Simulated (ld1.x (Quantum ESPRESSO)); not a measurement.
Building the PAW potential for bismuth (Bi) (PBE, scalar-relativistic).

bismuth, PAW, made with ld1.x (Quantum ESPRESSO) 7.5 (PBE, scalar-relativistic). Core [Xe] 4f14 5d10, reference 6s1.75 6p3.25. Waves: 6s (bound): rcut 1.50, rcutus 1.70 bohr; 6s channel at -0.5 Ry: rcut 1.50, rcutus 1.70 bohr; 6p (bound): rcut 2.55, rcutus 3.00 bohr; 6p channel at 1.65 Ry: rcut 2.55, rcutus 3.00 bohr; 6d channel at 0.05 Ry: rcut 1.95, rcutus 2.45 bohr; 6d channel at 1.7 Ry: rcut 1.95, rcutus 2.45 bohr. Local part: all-electron potential smoothed inside 2.35 bohr (lloc = -1). Core correction: a·sin(br)/r model core, default radius (ld1.x builds one for every PAW set, though the input has nlcc=.false.). Augmentation charge: GAUSS, radius 1.15 bohr.

Q: Does the generator finish with these settings?

A: No. ld1.x (Quantum ESPRESSO) 7.5 stopped with "new_paw_hamiltonian: negative rho": the spherical valence density built from the smooth waves and the augmentation charge turned negative at some radius.

Cost: the run behind this lasted 1.8 s of wall time on one thread (processor not recorded).
